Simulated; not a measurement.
A set of 12 reactions (ligand exchange), with CCSD(T)/CBS values in kJ/mol:

```tsv
reaction	ΔE
`OB(O[SiH3])O[SiH3]` + HCl → `OB(Cl)O[SiH3]` + `O[SiH3]`	33.5
`[F][SnH]([F])[I]` + `N=C=O` → `O=C=[N][SnH]([F])[F]` + HI	64.7
`[AlH2][Cl]` + `O[SiH3]` → `[AlH2][O][SiH3]` + HCl	4.0
`[SiH3][AlH][GeH3]` + `C=N` → `C=[N][AlH][SiH3]` + GeH₄	-52.7
`CB(N)O[SiH3]` + HCl → `NB(Cl)O[SiH3]` + CH₄	-82.7
`ClB(Cl)Br` + HBr → `ClB(Br)Br` + HCl	6.8
`C[O][Mg][OH]` + H₂S → `C[O][Mg][SH]` + H₂O	-17.9
`CO[Si@@H](N)[Si@@H](N)OC` + `O[SiH3]` → `CO[SiH](N)O[SiH3]` + `CO[SiH2]N`	-162.6
`BC(=C)Cl` + H₂S → `BS` + `C=CCl`	-71.1
`CNBS` + HCl → `CNBCl` + H₂S	-25.3
`OB(O[SiH3])O[SiH3]` + CH₃OH → `COB(O)O[SiH3]` + `O[SiH3]`	1.7
`O[SiH](F)[SiH2]F` + H₂S → `O[SiH](F)[SiH2]S` + H–F	54.9
```

Computed with an electronic-structure code on PBE0-D4/def2-TZVP structures; ΔE is electronic, products minus reactants. CCSD(T)/CBS is the MP2 limit (def2-TZVPP, def2-QZVPP) plus CCSD(T) − MP2 in def2-TZVPP, frozen cores. This one scheme is used for every species. DFT in def2-TZVPP. B3LYP here is the variant with VWN-RPA as its local correlation; programs differ in this. Elements past krypton have def2 core potentials. For Br, Ge, I, Mg, Sn outer-core shells are correlated without core-valence functions, which leaves a few kJ/mol of doubt a bond. Scalar relativity is left out up to krypton. One conformer a species, not always the lowest.

(1) Give the mean, mean absolute and largest difference (level minus CCSD(T)/CBS, kJ/mol) for: r2SCAN-D4, PBE0-D4, ωB97X-V, ωB97M-V, PBE, r2SCAN, PBE0, B3LYP, HF/def2-TZVPP, MP2/def2-TZVPP, SCS-MP2/def2-TZVPP, CCSD(T)/def2-TZVPP, MP2/def2-QZVPP, HF/CBS(def2). (Estimate.)

The largest T1 diagnostic in the set is 0.018, for `N=C=O` (customary mark 0.02).

CCSD(T)/CBS is a level of theory with its own doubt, and the functionals carry their triple-zeta basis error, so these figures describe this set and don't rank the functionals.

Results:

(1) Computed: 
```tsv
level	mean	mean absolute	largest
r2SCAN-D4	-0.3	3.8	-8.6
PBE0-D4	1.3	5.7	20.0
ωB97X-V	0.5	3.1	6.7
ωB97M-V	-0.2	2.3	-6.7
PBE	1.5	7.6	29.6
r2SCAN	-0.4	4.2	-8.4
PBE0	0.8	5.7	16.7
B3LYP	0.3	4.9	16.8
HF/def2-TZVPP	-1.7	10.7	-32.5
MP2/def2-TZVPP	-3.1	3.6	-9.5
SCS-MP2/def2-TZVPP	-2.4	5.1	-13.0
CCSD(T)/def2-TZVPP	-1.1	2.6	-14.5
MP2/def2-QZVPP	-2.4	2.9	-9.0
HF/CBS(def2)	-1.6	11.7	-36.0
```

Wall times of runs on species here (2 to 20 atoms): PBE0-D4/def2-TZVPP single point (37 runs), 0.15 to 15 s each on 2 to 4 threads, plus one NVIDIA H100 GPU for 4 of the runs; B97M-V/def2-TZVPP single point (32 runs), 0.45 to 26 s each on 2 to 4 threads, plus one NVIDIA H100 GPU for one of the runs; CCSD(T)/def2-QZVPP single point (17 runs), 0.75 to 87 s each on 2 to 4 threads, plus one NVIDIA H100 GPU for 3 of the runs; PBE0-D4/def2-TZVP vibrational analysis (31 runs), 0.8 s to 7.1 min each on 2 to 4 threads, plus one NVIDIA H100 GPU for one of the runs. They ran on various AMD EPYC, Arm Neoverse and Intel Xeon processors (where recorded). Some hosts and some GPUs were shared, so the times are rough. The program was a development build.
